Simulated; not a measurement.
Reactions of `C1C[SiH2][SiH2]1`.

Isolated molecules relaxed with PBE0-D4/def2-TZVP; ΔE leaves out vibrations. CCSD(T)/CBS adds triple-zeta CCSD(T) − MP2 to the extrapolated MP2 energy (def2 sets, frozen cores). This one scheme is used for every species, atoms too. For atomizations the MP2-based limit and the directly extrapolated one differ by several kJ/mol either way, and by 10 to 25 for some Ge, Se and Sn compounds, so smaller differences from it don't rank the levels. No spin–orbit coupling; open shells (•) take unrestricted orbitals. Spin–orbit coupling would lower the free atoms: a little for C, Si. One conformer a species, not always the lowest.

Problem. Order these by ΔE at CCSD(T)/CBS, lowest first. (Estimate.)
A. `C1C[SiH2][SiH2]1` → `C=C([SiH3])[SiH3]`
B. `C1C[SiH2][SiH2]1` + `CCC(O)F` → `F[SiH]1CC[SiH2]1` + `CCCO`
C. `C1C[SiH2][SiH2]1` → `CC1[SiH2][SiH2]1`
D. `C1C[SiH2][SiH2]1` → `C1[SiH2]C[SiH2]1`
E. `C1C[SiH2][SiH2]1` → 2 C• + 8 H• + 2 Si•

Solution. B (-155.9 kJ/mol), D (-74.8 kJ/mol), A (+27.1 kJ/mol), C (+65.6 kJ/mol), E (+4150.3 kJ/mol).

Largest T1 diagnostic: 0.012, for `CC1[SiH2][SiH2]1`.

Wall times of runs on species here (12 atoms): PBE0-D4/def2-TZVP relaxation (7 runs), 10 to 29 s each; PBE0-D4/def2-TZVP vibrational analysis (5 runs), 72 s to 3.3 min each. They ran on 2 to 4 threads of various AMD EPYC, Arm Neoverse and Intel Xeon processors (where recorded). Some hosts were shared, and the program was a development build.
